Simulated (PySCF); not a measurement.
**Telling isomers of C₈H₁₂ apart by NMR**

[PySCF: coordinates at the GFN2-xTB level; NMR shieldings at PBE0/pcSseg-1/GIAO; no solvent; rapidly exchanging positions averaged; one computed conformer; relativity neglected]

References, each an isolated molecule treated in the same way: TMS for 1H (σref 31.72) and 13C (σref 186.93). Where no couplings were computed, multiplicities follow the n + 1 count of equivalent neighbours, and m marks all less simple cases (inequivalent or close neighbours, rings, F or P nearby). Shifts are as computed. Against solution values, carbons near 30 ppm lie about +3 ppm off and those near 130 ppm about +5 ppm. Of 1211 compounds with measured shifts, 218 miss one by over three times the rms of a fit or turn the order of signals round; such compounds aren't used in these exercises.

(1) Tabulate the signals of `C=CC(=C)C1CCC1`, `C1CC([C@@H]2[C@@H]3C[C@@H]32)C1`, `C=C/C=C\C/C=C/C` and their relative energies.

(2) What is the quickest way to tell C=CC(=C)C1CCC1 from C1CC([C@@H]2[C@@H]3C[C@@H]32)C1?

(3) What is the quickest way to tell C1CC([C@@H]2[C@@H]3C[C@@H]32)C1 from C=C/C=C\C/C=C/C?

(4) What is the quickest way to tell C=CC(=C)C1CCC1 from C=C/C=C\C/C=C/C?

Results:

(1) 
```json
{"SMILES": "C=CC(=C)C1CCC1", "carbon types": "1×C 2×CH 5×CH2", "δC": "160.3, 146.0, 121.2, 120.8, 37.0, 28.6, 18.0", "δH": "6.54 (m, 1H), 5.39 (m, 1H), 5.36 (m, 1H), 5.26 (m, 1H), 5.22 (m, 1H), 3.33 (m, 1H), 2.31 (m, 2H), 2.05 (m, 1H), 2.04 (m, 2H), 1.78 (m, 1H)", "E rel. (kcal/mol)": "3.7"}
{"SMILES": "C1CC([C@@H]2[C@@H]3C[C@@H]32)C1", "carbon types": "4×CH 4×CH2", "δC": "54.5, 28.1, 26.9, 25.6, 17.1, 6.1", "δH": "2.12 (m, 1H), 2.08 (m, 2H), 1.96 (m, 1H), 1.88 (m, 1H), 1.81 (m, 1H), 1.74 (m, 2H), 1.67 (m, 2H), 1.38 (m, 1H), 1.01 (m, 1H)", "E rel. (kcal/mol)": "24.4"}
{"SMILES": "C=C/C=C\\C/C=C/C", "carbon types": "5×CH 2×CH2 1×CH3", "δC": "140.2, 139.5, 136.7, 136.5, 134.8, 124.4, 37.9, 22.1", "δH": "7.03 (m, 1H), 6.22 (m, 1H), 5.82 (m, 1H), 5.58 (m, 1H), 5.52 (m, 1H), 5.51 (m, 1H), 5.44 (m, 1H), 3.00 (m, 2H), 1.83 (d, 3H)", "E rel. (kcal/mol)": "0.0"}
```

Energies are electronic energies at PBE0/pcSseg-1 on these geometries, without zero-point or thermal terms, each for the one conformer computed, which needn't be the lowest.

(2) Count the carbon signals: 7 against 6. The first has a fully substituted alkene carbon (C) at 160.3 ppm, the second a three-membered-ring carbon (CH) at 6.1 ppm. Their most deshielded carbons lie at 160.3 and 54.5 ppm. In the proton spectra the most deshielded non-exchanging signals are 6.54 (m, 1H) and 2.12 (m, 1H).

(3) Count the carbon signals: 6 against 8. The first has a three-membered-ring carbon (CH) at 54.5 ppm, the second an alkene CH at 140.2 ppm. In the proton spectra the most deshielded non-exchanging signals are 2.12 (m, 1H) and 7.03 (m, 1H).

(4) Count the carbon signals: 7 against 8. The first has a fully substituted alkene carbon (C) at 160.3 ppm, the second an allylic methyl carbon (CH3) at 22.1 ppm. Their most deshielded carbons lie at 160.3 and 140.2 ppm. In the proton spectra the most deshielded non-exchanging signals are 6.54 (m, 1H) and 7.03 (m, 1H).

Run times: 3 timed runs behind this (PBE0/pcSseg-1 NMR shielding; inputs of 20 atoms) took 28 to 39 s of wall time each, on one thread (processor not recorded).
